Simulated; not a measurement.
Relaxation of Ag(CO)Br (AgCBrO) with RKS PBE0-D4/def2-SVP.

```sh
$ dft run in.yaml --threads 4 --pin off --events-out ev --progress --plain --max-ram 3916MiB
```

```yaml
crystal:
  periodic: [false, false, false]
  atoms:
    - {symbol: Ag, position_ang: [-0.015620, 0.026600, -0.687780]}
    - {symbol: C, position_ang: [-0.016350, 0.010210, 1.276350]}
    - {symbol: O, position_ang: [0.029800, -0.021200, 2.406940]}
    - {symbol: Br, position_ang: [0.002180, -0.015610, -2.995510]}
basis:
  gaussian: {orbitals: def2-SVP}
hamiltonian: {xc: pbe0, dispersion: d4}
scf: {omitted_lower_state_checks: [starts]}
output: {orbitals: {seedname: orbitals}}
relax: {f_tol: 0.02, max_steps: 100}
```

Hardware: 4 threads of Arm Neoverse V2 on a shared host. Wall time 7 s.

Positions (Å) and forces (eV/Å) at steps 1, 2, 3, 4, 5 of 5:

```xyz
4
step=1 energy=-77108.1943 eV
Ag   -0.016    0.027   -0.688   -0.042   -0.003    0.568
C    -0.016    0.010    1.276    0.091   -0.013    1.099
O     0.030   -0.021    2.407   -0.062    0.022   -0.542
Br    0.002   -0.016   -2.996    0.014   -0.006   -1.125
4
step=2 energy=-77108.2486 eV
Ag   -0.015    0.021   -0.677   -0.021   -0.010   -0.362
C    -0.012    0.010    1.311    0.051   -0.012    0.354
O     0.026   -0.018    2.437   -0.032    0.013   -0.064
Br    0.001   -0.012   -3.072    0.002    0.009    0.072
4
step=3 energy=-77108.2529 eV
Ag   -0.013    0.016   -0.689   -0.015   -0.004   -0.083
C    -0.009    0.009    1.321    0.037   -0.014    0.092
O     0.023   -0.016    2.447   -0.023    0.013   -0.025
Br   -0.001   -0.010   -3.079    0.001    0.005    0.016
4
step=4 energy=-77108.2529 eV rejected
Ag   -0.011    0.004   -0.692    0.020    0.003   -0.001
C     0.005    0.003    1.324   -0.023   -0.006   -0.407
O     0.010   -0.006    2.447    0.010    0.003    0.420
Br   -0.005   -0.002   -3.080   -0.007    0.000   -0.012
4
step=5 energy=-77108.2535 eV
Ag   -0.013    0.012   -0.692    0.002   -0.004   -0.003
C    -0.002    0.006    1.323    0.009   -0.007    0.009
O     0.017   -0.011    2.450   -0.008    0.008   -0.002
Br   -0.002   -0.007   -3.081   -0.003    0.004   -0.004
```

In the def2 sets Ag takes a core potential; there is no spin–orbit coupling.
